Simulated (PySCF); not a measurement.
# Polarisability and C₆ of Po²⁺ (polonium, charge +2)

[Xe] 4f14 5d10 6s2 6p2, high-spin 3P determinant. Computed with PySCF 2.14 in aug-cc-pVQZ-DK3, with scalar relativity by spin-free X2C-1e. Coupled (time-dependent) response in atomic units; α is the mean over directions.

```
method  mean α (bohr³)         α xx, yy, zz  C₆ (like pair)  S(−4)
   UHF           16.70  15.72, 17.19, 17.19           130.1  56.77
```

S(−4) is the Cauchy moment in α(ω) = α(0) + S(−4) ω² + …

Spin-orbit coupling is absent.

α(iu) at UHF:

```csv
u (hartree),α(iu) (bohr³)
0,16.70
0.0500,16.56
0.100,16.15
0.200,14.74
0.300,12.94
0.500,9.553
0.750,6.659
1.00,4.919
1.50,3.090
2.00,2.175
3.00,1.268
5.00,0.5804
```

For an ion, C₆ is the dispersion term alone; charge-induced terms of lower order in 1/R come first.

The components differ because the open shell of this determinant is not spherical; for a pure term their mean is the scalar polarisability.

Spin-orbit coupling is strong in this species (close to jj coupling), so the high-spin LS determinant is a model state, not a physical level.
